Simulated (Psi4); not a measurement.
Psi4 was given this input:
```
memory 2 GB

molecule mol {
1 3
  Ge    1.984900    0.321400    0.053100
  Ge    0.009600   -0.180900   -1.316000
  Ge   -2.012900   -0.002400    0.071300
  H     2.630900   -0.850800    0.761900
  H     1.735200    1.317200    1.163700
  H     3.128900    0.945100   -0.706800
  H     0.134900   -1.759900   -1.319400
  H    -2.729500   -1.291300    0.395100
  H    -3.104500    0.861200   -0.525000
  H    -1.777400    0.640300    1.422200
}

set basis 3-21g
set reference uks

energy('pbe')
print_variables()
```

Task: What does this run give for the number of basis functions, total energy?

Result: 
```yaml
number_of_basis_functions: 83
total_energy: -6203.6611 Eh
```

These values belong to the state on which the SCF converged, which isn't shown to be the lowest.
